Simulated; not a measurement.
Po III, 82 electrons, occupied as [Hg] 6p2.

Calculated with a radial shooting solver on a logarithmic mesh with Libxc functionals: non-relativistic Kohn-Sham, LB94 model potential, spin-polarised, spherical densities, point nucleus; open shells are filled with parallel spins first (spin-orbit coupling, left out, can overturn this in heavy ions); relativity is left out, which matters for an element this heavy.

Energy parts (eV):
kinetic: 563753.33
electron-nucleus: -1338345.86
Hartree: 222139.99
(The LB94 potential has no energy functional, so no total or exchange-correlation energy is given.)

Orbitals (lengths in bohr, moments of r in powers of bohr):
1s up: occ. 1; eigenvalue (eV) -83311.55; <1/r> 83.49; <r^4> 4.716e-07
1s down: occ. 1; eigenvalue (eV) -83311.55; <1/r> 83.49; <r^4> 4.716e-07
2s up: occ. 1; eigenvalue (eV) -14158.79; <1/r> 19.71; <r^4> 0.00007495
2s down: occ. 1; eigenvalue (eV) -14158.77; <1/r> 19.71; <r^4> 0.00007495
2p up: occ. 3; eigenvalue (eV) -13657.10; <1/r> 19.77; <r^4> 0.00004667
2p down: occ. 3; eigenvalue (eV) -13657.05; <1/r> 19.77; <r^4> 0.00004667
3s up: occ. 1; eigenvalue (eV) -3442.421; <1/r> 7.688; <r^4> 0.002484
3s down: occ. 1; eigenvalue (eV) -3442.394; <1/r> 7.688; <r^4> 0.002484
3p up: occ. 3; eigenvalue (eV) -3200.190; <1/r> 7.653; <r^4> 0.002177
3p down: occ. 3; eigenvalue (eV) -3200.158; <1/r> 7.653; <r^4> 0.002177
3d up: occ. 5; eigenvalue (eV) -2746.289; <1/r> 7.596; <r^4> 0.001423
3d down: occ. 5; eigenvalue (eV) -2746.261; <1/r> 7.596; <r^4> 0.001423
4s up: occ. 1; eigenvalue (eV) -806.3925; <1/r> 3.392; <r^4> 0.05270
4s down: occ. 1; eigenvalue (eV) -806.3629; <1/r> 3.392; <r^4> 0.05271
4p up: occ. 3; eigenvalue (eV) -698.6959; <1/r> 3.313; <r^4> 0.05562
4p down: occ. 3; eigenvalue (eV) -698.6683; <1/r> 3.313; <r^4> 0.05562
4d up: occ. 5; eigenvalue (eV) -499.0873; <1/r> 3.151; <r^4> 0.06203
4d down: occ. 5; eigenvalue (eV) -499.0650; <1/r> 3.151; <r^4> 0.06203
4f up: occ. 7; eigenvalue (eV) -227.0729; <1/r> 2.869; <r^4> 0.08012
4f down: occ. 7; eigenvalue (eV) -227.0508; <1/r> 2.869; <r^4> 0.08012
5s up: occ. 1; eigenvalue (eV) -162.2957; <1/r> 1.491; <r^4> 1.172
5s down: occ. 1; eigenvalue (eV) -162.2205; <1/r> 1.489; <r^4> 1.178
5p up: occ. 3; eigenvalue (eV) -124.8052; <1/r> 1.388; <r^4> 1.558
5p down: occ. 3; eigenvalue (eV) -124.7834; <1/r> 1.386; <r^4> 1.572
5d up: occ. 5; eigenvalue (eV) -62.7467; <1/r> 1.143; <r^4> 3.571
5d down: occ. 5; eigenvalue (eV) -62.9332; <1/r> 1.138; <r^4> 3.626
6s up: occ. 1; eigenvalue (eV) -35.2969; <1/r> 0.5923; <r^4> 39.66
6s down: occ. 1; eigenvalue (eV) -35.7857; <1/r> 0.6004; <r^4> 37.57
6p up: occ. 2; eigenvalue (eV) -26.5011; <1/r> 0.5061; <r^4> 72.93
6p down: occ. 0; eigenvalue (eV) -26.7357; <1/r> 0.5168; <r^4> 68.43

The highest occupied level is 6p up at -26.501 eV. The configuration is held as typed, so some empty levels lie below it. For comparison, the ionisation energy in NIST's Atomic Spectra Database is 27 eV (semi-empirical). In exact Kohn-Sham theory the highest level is minus the ionisation energy, but local and semilocal functionals leave it too shallow, through self-interaction and a potential that decays too fast; potentials with the right tail come closer. Spin moment in Bohr magnetons: 2. Summed over all electrons, <r^2> = 54.52 bohr^2, which gives a Langevin (diamagnetic) susceptibility term of -43.2 x 10^-6 cm^3/mol. The density falls to 0.001 e/bohr^3 at r = 4.09 bohr.

Run time: the calculation behind this needed 0.19 s on one thread (processor not recorded).
